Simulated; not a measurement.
The radium ion Ra15+, 73 electrons, occupied as [Xe] 4f14 5d5.

All-electron calculation, Dirac Kohn-Sham, exchange-only PBE, spin-unpolarised, spherical densities, finite nucleus; open shells fill j = l - 1/2 first; Fermi nuclear charge, rms radius 5.7211 fm. Program: a radial shooting solver on a logarithmic mesh with Libxc functionals.

Energy parts (eV):
part                   energy
total              -679287.09
kinetic             813292.12
electron-nucleus  -1716844.70
Hartree             235871.81
exchange            -11606.31

Orbitals (lengths in bohr, moments of r in powers of bohr; r(90%) holds 90 % of the orbital's charge):
| orbital | occ. | eigenvalue (eV) | r(90%) | <1/r> | <r> | <r^4> | small-component weight |
|---|---|---|---|---|---|---|---|
| 1s1/2 | 2 | -104181.7 | 0.0269 | 113.4 | 0.01457 | 2.478e-07 | 1.15e-01 |
| 2s1/2 | 2 | -19355.65 | 0.0953 | 28.42 | 0.06046 | 0.00003436 | 2.68e-02 |
| 2p1/2 | 2 | -18661.39 | 0.0829 | 28.39 | 0.04921 | 0.00001987 | 2.70e-02 |
| 2p3/2 | 4 | -15585.95 | 0.0957 | 21.65 | 0.05889 | 0.00003507 | 2.32e-02 |
| 3s1/2 | 2 | -5005.732 | 0.232 | 10.39 | 0.1572 | 0.001226 | 9.15e-03 |
| 3p1/2 | 2 | -4687.557 | 0.224 | 10.30 | 0.1480 | 0.001047 | 9.11e-03 |
| 3p3/2 | 4 | -3987.099 | 0.248 | 8.526 | 0.1655 | 0.001586 | 8.00e-03 |
| 3d3/2 | 4 | -3470.054 | 0.222 | 8.430 | 0.1431 | 0.001016 | 7.89e-03 |
| 3d5/2 | 6 | -3324.686 | 0.229 | 8.055 | 0.1483 | 0.001147 | 7.61e-03 |
| 4s1/2 | 2 | -1430.532 | 0.492 | 4.446 | 0.3433 | 0.02545 | 3.26e-03 |
| 4p1/2 | 2 | -1288.532 | 0.497 | 4.339 | 0.3424 | 0.02619 | 3.17e-03 |
| 4p3/2 | 4 | -1109.534 | 0.546 | 3.728 | 0.3777 | 0.03837 | 2.74e-03 |
| 4d3/2 | 4 | -879.5640 | 0.559 | 3.545 | 0.3765 | 0.04135 | 2.54e-03 |
| 4d5/2 | 6 | -846.1929 | 0.574 | 3.415 | 0.3873 | 0.04605 | 2.43e-03 |
| 4f5/2 | 6 | -544.9765 | 0.594 | 3.133 | 0.3814 | 0.05275 | 2.09e-03 |
| 4f7/2 | 8 | -536.6047 | 0.602 | 3.084 | 0.3868 | 0.05556 | 2.05e-03 |
| 5s1/2 | 2 | -498.4980 | 1.00 | 1.985 | 0.7140 | 0.4478 | 1.05e-03 |
| 5p1/2 | 2 | -443.8733 | 1.05 | 1.886 | 0.7417 | 0.5316 | 9.70e-04 |
| 5p3/2 | 4 | -400.6193 | 1.14 | 1.677 | 0.8088 | 0.7450 | 8.47e-04 |
| 5d3/2 | 4 | -317.4565 | 1.27 | 1.499 | 0.8856 | 1.112 | 7.04e-04 |
| 5d5/2 | 1 | -310.3399 | 1.30 | 1.459 | 0.9057 | 1.213 | 6.80e-04 |

The highest occupied level is 5d5/2 at -310.34 eV. The density falls to 0.001 e/bohr^3 at r = 2.01 bohr.

Cost: the calculation behind this took 0.14 s (wall time) on one thread (processor not recorded).
